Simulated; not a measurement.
Consider the ligand exchange at a Ge–C bond: `[CH3][GeH2][B](O)O` + NH₃ → `[NH2][GeH2][B](O)O` + CH₄.

Gas-phase electronic energies from the program, PBE0-D4/def2-TZVP geometries. CBS: MP2 limit from def2 TZ/QZ plus the TZ coupled-cluster correction, frozen cores. This one scheme is used for every species. DFT in def2-TZVPP. B3LYP here is the variant with VWN-RPA as its local correlation; programs differ in this. HSE06 is defined as in plane-wave codes. For Ge outer-core shells are correlated without core-valence functions, which leaves a few kJ/mol of doubt a bond. Scalar relativity is left out up to krypton. Each species was taken in one conformer, which may not be the lowest.

`[CH3][GeH2][B](O)O`:

```xyz
12

C     1.285   -1.329    0.291
Ge    0.342    0.339    0.723
B    -1.164    0.772   -0.665
O    -0.946    1.553   -1.756
O    -2.424    0.272   -0.558
H     2.063   -1.527    1.028
H     1.746   -1.260   -0.695
H     0.588   -2.169    0.286
H     1.381    1.483    0.770
H    -0.246    0.205    2.146
H    -0.060    1.914   -1.799
H    -2.565   -0.254    0.229
```

NH₃:

Z-matrix (Å, degrees):
```
N
H 1 1.013
H 1 1.013 2 107.1
H 1 1.013 2 107.1 3 -114.5
```

`[NH2][GeH2][B](O)O`:

Cartesian coordinates in Å:
```
N 2.192 0.192 0.153
Ge 0.608 0.277 -0.806
B -1.110 -0.256 0.258
O -2.367 0.211 -0.002
O -0.960 -1.133 1.283
H 2.204 0.847 0.925
H 2.342 -0.729 0.546
H 0.798 -0.647 -2.027
H 0.502 1.728 -1.329
H -2.413 0.842 -0.723
H -1.796 -1.333 1.721
```

CH₄:

Cartesian coordinates in Å:
```
C 0.000 0.000 0.000
H -0.639 0.881 -0.046
H -0.594 -0.890 -0.206
H 0.440 -0.078 0.994
H 0.793 0.087 -0.743
```

| level | ΔE (kcal/mol) | difference from CCSD(T)/CBS |
| --- | --- | --- |
| LDA (SPW92) | -3.9 | 0.4 |
| PBE-D4 | -4.2 | 0.1 |
| revPBE-D4 | -4.5 | -0.2 |
| BLYP-D4 | -5.7 | -1.4 |
| r2SCAN-D4 | -4.9 | -0.6 |
| PBE0-D4 | -4.2 | 0.1 |
| B3LYP-D4 | -5.6 | -1.3 |
| r2SCANh-D4 | -4.8 | -0.5 |
| r2SCAN0-D4 | -4.8 | -0.5 |
| HSE06-D4 | -4.3 | 0.0 |
| BHLYP-D4 | -6.0 | -1.7 |
| CAM-B3LYP-D4 | -5.8 | -1.5 |
| ωB97X-V | -5.2 | -0.9 |
| ωB97M-V | -4.8 | -0.5 |
| PBE-QIDH | -4.6 | -0.3 |
| PBE | -4.3 | 0.0 |
| revPBE | -4.4 | -0.1 |
| BLYP | -5.8 | -1.5 |
| r2SCAN | -4.9 | -0.6 |
| PBE0 | -4.3 | 0.0 |
| B3LYP | -5.8 | -1.5 |
| r2SCANh | -4.9 | -0.6 |
| HSE06 | -4.4 | -0.1 |
| BHLYP | -6.2 | -1.9 |
| CAM-B3LYP | -6.0 | -1.7 |
| LC-ωPBE | -4.7 | -0.4 |
| RPA@PBE/def2-TZVPP | -4.8 | -0.5 |
| MP2/def2-SVP | -7.3 | -3.0 |
| CCSD/def2-SVP | -7.4 | -3.1 |
| CCSD(T)/def2-SVP | -7.3 | -3.0 |
| HF/def2-TZVPP | -7.5 | -3.2 |
| MP2/def2-TZVPP | -4.7 | -0.4 |
| SCS-MP2/def2-TZVPP | -5.4 | -1.1 |
| CCSD/def2-TZVPP | -4.9 | -0.6 |
| CCSD(T)/def2-TZVPP | -4.7 | -0.4 |
| HF/def2-QZVPP | -7.4 | -3.1 |
| MP2/def2-QZVPP | -4.4 | -0.1 |
| HF/CBS(def2) | -7.4 | -3.1 |
| MP2/CBS(def2) | -4.2 | 0.1 |
| CCSD/CBS(def2) | -4.5 | -0.2 |
| CCSD(T)/CBS | -4.3 | 0 |

Largest T1 diagnostic among the species: 0.012.

At CCSD(T), def2-SVP lies −3.0 kcal/mol from the extrapolated value and def2-TZVPP −0.4 kcal/mol. In def2-TZVPP, CCSD(T) changes the Hartree–Fock value by +2.7 kcal/mol (the triples alone add +0.2 kcal/mol) and MP2 changes it by +2.8 kcal/mol. Leaving LDA and LC-ωPBE aside and taking each functional with its dispersion term where it has one, the values spread over 1.8 kcal/mol, from BHLYP-D4 to PBE-D4.

CCSD(T)/CBS has its own doubt, a few kJ/mol and more with outer-core shells, so smaller differences from it don't rank the levels.

Wall-clock times of runs on species here (4 to 12 atoms): BLYP-D4/def2-TZVPP single point (4 runs), 0.25 to 2.6 s each on 2 to 4 threads; BHLYP-D4/def2-TZVPP single point (4 runs), 0.25 to 4.1 s each on 2 to 4 threads; LC-wPBE/def2-TZVPP single point (3 runs), 0.75 to 3.2 s each on 2 to 4 threads; B97M-V/def2-TZVPP single point (4 runs), 1 to 10 s each on 2 to 4 threads; CCSD(T)/def2-QZVPP single point (2 runs), 4.8 to 10 s each on 2 threads; CCSD(T)/def2-TZVPP single point (4 runs), 0.55 s to 5.9 min each on 2 to 4 threads. They ran on AMD EPYC 7R13 or Arm Neoverse V2 (where recorded). Some hosts were shared with other jobs. The program was a development build.
